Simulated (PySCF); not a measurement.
Someone meant to run PySCF with HF/STO-3G on C3H9GeO4, charge -1, singlet, at a GFN2-xTB geometry (a state made from the parent by changing its charge) (in this run its highest filled SCF level lies above zero, so its values depend strongly on the basis, on diffuse functions most of all).

The PySCF input:
```python
from pyscf import gto, scf

mol = gto.Mole()
mol.atom = '''
C    -0.33860840    2.53270765    0.66495267
O    -0.03258609    1.80528558   -0.48682740
Ge    0.03238452    0.01049353   -0.42612265
O     0.39234350   -0.82019717   -1.75650464
O    -1.60604307   -0.30801218    0.37061151
C    -2.01498146   -1.61302804    0.60951320
O     1.19261146   -0.28790595    1.01203731
C     2.25555038   -1.17215392    0.88852467
H    -0.25083182    3.59738312    0.41441413
H    -1.35623249    2.32791114    1.00773417
H     0.34958432    2.29953663    1.48185367
H    -1.84361177   -2.26370696   -0.25593975
H    -1.49165880   -2.05232233    1.46924223
H    -3.09117024   -1.59577069    0.82906912
H     2.14024487   -2.00220403    1.60160878
H     3.19818878   -0.65313396    1.11489220
H     2.28761860   -1.36108566    0.43494630
'''
mol.basis = 'sto-3g'
mol.charge = -1
mol.spin = 0
mol.verbose = 4
mol.build()

mf = scf.RHF(mol)
mf.kernel()
mf.analyze()
```

The log (banner, timings and long lists left out):

```
PySCF version 2.14.0

[INPUT] verbose = 4
[INPUT] num. atoms = 17
[INPUT] num. electrons = 92
[INPUT] charge = -1
[INPUT] spin (= nelec alpha-beta = 2S) = 0
[INPUT] symmetry False subgroup None
[INPUT] Mole.unit = angstrom
[INPUT] Symbol           X                Y                Z      unit          X                Y                Z       unit  Magmom
[...]
nuclear repulsion = 757.839341958364
number of shells = 38
number of NR pGTOs = 186
number of NR cGTOs = 62
basis = sto-3g
ecp = {}

******** <class 'pyscf.scf.hf.RHF'> ********
method = RHF
initial guess = minao
damping factor = 0
level_shift factor = 0
DIIS = <class 'pyscf.scf.diis.CDIIS'>
diis_start_cycle = 1
diis_space = 8
diis_damp = 0
SCF conv_tol = 1e-09
SCF conv_tol_grad = None
SCF max_cycles = 50
direct_scf = True
direct_scf_tol = 1e-13
Set gradient conv threshold to 3.16228e-05
Initial guess from minao.
init E= -2462.73922902511
[...]
cycle= 1 E= -2463.04690693358  delta_E= -0.308  |g|= 0.821  |ddm|= 5.15
[...]
cycle= 2 E= -2463.33056985814  delta_E= -0.284  |g|= 0.232  |ddm|= 1.59
[...]
cycle= 3 E= -2463.35020735483  delta_E= -0.0196  |g|= 0.0828  |ddm|= 0.428
[...]
cycle= 4 E= -2463.35338063306  delta_E= -0.00317  |g|= 0.0297  |ddm|= 0.184
[...]
cycle= 5 E= -2463.35386171662  delta_E= -0.000481  |g|= 0.00786  |ddm|= 0.0633
[...]
cycle= 6 E= -2463.35391841652  delta_E= -5.67e-05  |g|= 0.00229  |ddm|= 0.0285
[...]
cycle= 7 E= -2463.35392475085  delta_E= -6.33e-06  |g|= 0.000686  |ddm|= 0.0106
[...]
cycle= 8 E= -2463.35392527172  delta_E= -5.21e-07  |g|= 0.000182  |ddm|= 0.00319
[...]
cycle= 9 E= -2463.35392530323  delta_E= -3.15e-08  |g|= 2.88e-05  |ddm|= 0.000828
[...]
cycle= 10 E= -2463.35392530393  delta_E= -6.99e-10  |g|= 1.08e-05  |ddm|= 9.11e-05
[...]
Extra cycle  E= -2463.35392530403  delta_E= -9.32e-11  |g|= 5.81e-06  |ddm|= 2.77e-05
converged SCF energy = -2463.35392530403
**** SCF Summaries ****
Total Energy =                       -2463.353925304025779
Nuclear Repulsion Energy =             757.839341958364116
One-electron Energy =                -4980.119066124147139
Two-electron Energy =                 1758.925798861757357
Two-electron Coulomb Energy =         1890.755080122343543
DFT Exchange-Correlation Energy =     -131.829281260586185
HOMO-LUMO gap [eV] =                    16.222851472125754
**** MO energy ****
[...]
 ** Mulliken pop on meta-lowdin orthogonal AOs  **
 ** Mulliken pop  **
 ** Mulliken atomic charges  **
charge of    0C =     -0.01362
charge of    1O =     -0.37205
charge of    2Ge =      0.82572
charge of    3O =     -0.61281
charge of    4O =     -0.38843
charge of    5C =     -0.00933
charge of    6O =     -0.36043
charge of    7C =     -0.24721
charge of    8H =     -0.00156
charge of    9H =      0.00665
charge of   10H =      0.00605
charge of   11H =      0.00344
charge of   12H =     -0.00607
charge of   13H =     -0.00459
charge of   14H =      0.05613
charge of   15H =      0.05687
charge of   16H =      0.06125

WARN: System has nonzero charge -1; the dipole moment is origin-dependent.
Location of origin: [0. 0. 0.]

Dipole moment(X, Y, Z, Debye): -0.42329,  0.50279,  2.99178
```

**Question.** Why isn't this the intended calculation, and what should change?

**Answer.** Atom 17 was placed far too close to atom 8. The run ends without an error, but with the wrong result: -2463.35393 Eh against -2464.45521 Eh for the correct input (691.1 kcal/mol). Signs: nuclear repulsion 757.84 Eh in place of 753.50 Eh. Mend: move it back to a bonding distance.
```diff
 mol.atom = '''
-C    -0.33860840    2.53270765    0.66495267
-O    -0.03258609    1.80528558   -0.48682740
-Ge    0.03238452    0.01049353   -0.42612265
-O     0.39234350   -0.82019717   -1.75650464
-O    -1.60604307   -0.30801218    0.37061151
-C    -2.01498146   -1.61302804    0.60951320
-O     1.19261146   -0.28790595    1.01203731
-C     2.25555038   -1.17215392    0.88852467
-H    -0.25083182    3.59738312    0.41441413
-H    -1.35623249    2.32791114    1.00773417
-H     0.34958432    2.29953663    1.48185367
-H    -1.84361177   -2.26370696   -0.25593975
-H    -1.49165880   -2.05232233    1.46924223
-H    -3.09117024   -1.59577069    0.82906912
-H     2.14024487   -2.00220403    1.60160878
-H     3.19818878   -0.65313396    1.11489220
-H     2.28761860   -1.36108566    0.43494630
+    C    -0.338608    2.532708    0.664953
+    O    -0.032586    1.805286   -0.486827
+    Ge    0.032385    0.010494   -0.426123
+    O     0.392344   -0.820197   -1.756505
+    O    -1.606043   -0.308012    0.370612
+    C    -2.014981   -1.613028    0.609513
+    O     1.192611   -0.287906    1.012037
+    C     2.255550   -1.172154    0.888525
+    H    -0.250832    3.597383    0.414414
+    H    -1.356232    2.327911    1.007734
+    H     0.349584    2.299537    1.481854
+    H    -1.843612   -2.263707   -0.255940
+    H    -1.491659   -2.052322    1.469242
+    H    -3.091170   -1.595771    0.829069
+    H     2.140245   -2.002204    1.601609
+    H     3.198189   -0.653134    1.114892
+    H     2.326813   -1.592002   -0.119427
 '''
```
